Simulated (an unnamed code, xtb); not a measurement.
One start relaxed at several levels (xtb for GFN2-xTB, else the unnamed code in def2-TZVP; correlated levels with the program's default frozen cores; the unnamed code runs unrestricted): Be(Me) (intended: SMILES [Be][CH3]), bond C2-H4 stretched by 0.5 A.

```xyz
5

Be     0.4743    -1.6227    -0.1151
C      0.0144     0.0583    -0.0853
H      0.8494     0.7326    -0.2754
H     -0.5983     0.5193     1.3082
H     -0.7399     0.3126    -0.8324
```
Charge 0, spin multiplicity 2.

Bonds are judged by distance (1.2 times the sum of covalent radii, 1.32 for bridging hydrogen, 1.5 where pieces are held stiffly; atoms across a flat four-ring of two O, N, S or halogen bridges, and doubly bridged s-block atoms, are not joined).

The multiplicity alone is fixed; the levels may sit in different spatial states.

```csv
level,first stationary point,lowering from it (kcal/mol),final structure,point group,Be–C bonds (Å),C–H bonds (Å),lowest mode (cm⁻¹),"rough cost (core-s, shared machine)"
GFN2-xTB,minimum,0.0,same bonds,C3v,1.740,1.092,472,-
HF,minimum,0.0,same bonds,C3v,1.701,1.089,626,6
CAM-B3LYP,minimum,0.0,same bonds,C3v,1.681,1.094,583,20
MP2,minimum,0.0,same bonds,C3v,1.695,1.094,577,10
CCSD(T),minimum,0.0,same bonds,C3v,1.701,…,…,300
```

Question: Estimate the withheld CCSD(T) entries.

Answer: 
- CCSD(T), C–H bonds (Å): 1.098
- CCSD(T), lowest mode (cm⁻¹): 580

GFN2-xTB: Another start of this set ends 13.4 kcal/mol lower at this level ([BeH][CH2]; C2v).
GFN2-xTB: This xTB method has no spin polarisation; the multiplicity only sets the occupations.
HF, CAM-B3LYP: At the end point <S²> = 0.75.
MP2, CCSD(T): At the end point <S²> of the reference = 0.75.
MP2, CCSD(T): Frozen core orbitals: 1, fewer than the noble-gas cores hold.
